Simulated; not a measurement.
Se, configuration [Ar] 3d9 4s2 4p4 4f1 (not the ground configuration).

Calculated with a radial shooting solver on a logarithmic mesh with Libxc functionals: Dirac Kohn-Sham, PBE, spin-unpolarised, spherical densities, finite nucleus; open shells are shared between the two j in proportion to 2j + 1; Fermi nuclear charge, rms radius 4.14 fm.

Energy parts (Ry):
| part | energy |
|---|---|
| total | -4855.54383 |
| kinetic | 4972.23802 |
| electron-nucleus | -11677.77091 |
| Hartree | 2023.97590 |
| exchange-correlation | -173.98684 |

Orbitals (lengths in bohr, moments of r in powers of bohr; r(max) is where P^2 peaks):
| orbital | occ. | eigenvalue (Ry) | r(max) | <r> | <r^2> |
|---|---|---|---|---|---|
| 1s1/2 | 2 | -920.5154 | 0.02880 | 0.04408 | 0.002616 |
| 2s1/2 | 2 | -119.9040 | 0.1646 | 0.1957 | 0.04521 |
| 2p1/2 | 2 | -107.7442 | 0.1296 | 0.1685 | 0.03486 |
| 2p3/2 | 4 | -104.6761 | 0.1327 | 0.1723 | 0.03632 |
| 3s1/2 | 2 | -17.25926 | 0.5006 | 0.5692 | 0.3728 |
| 3p1/2 | 2 | -13.09357 | 0.4923 | 0.5757 | 0.3882 |
| 3p3/2 | 4 | -12.65135 | 0.5007 | 0.5858 | 0.4018 |
| 3d3/2 | 3.6 | -5.47487 | 0.4454 | 0.6061 | 0.4545 |
| 3d5/2 | 5.4 | -5.40531 | 0.4480 | 0.6099 | 0.4603 |
| 4s1/2 | 2 | -2.04994 | 1.444 | 1.671 | 3.184 |
| 4p1/2 | 1.33333 | -1.16810 | 1.642 | 1.973 | 4.502 |
| 4p3/2 | 2.66667 | -1.12976 | 1.670 | 2.007 | 4.662 |
| 4f5/2 | 0.428571 | -0.03199 | 16.67 | 17.39 | 328.3 |
| 4f7/2 | 0.571429 | -0.03199 | 16.67 | 17.39 | 328.3 |

The highest occupied level is 4f7/2 at -0.435 eV. The density falls to 0.001 e/bohr^3 at r = 3.86 bohr. The electron density at the nucleus is 3.978e+04 e/bohr^3.

The calculation behind this needed 0.15 s of wall time on one thread (processor not recorded).
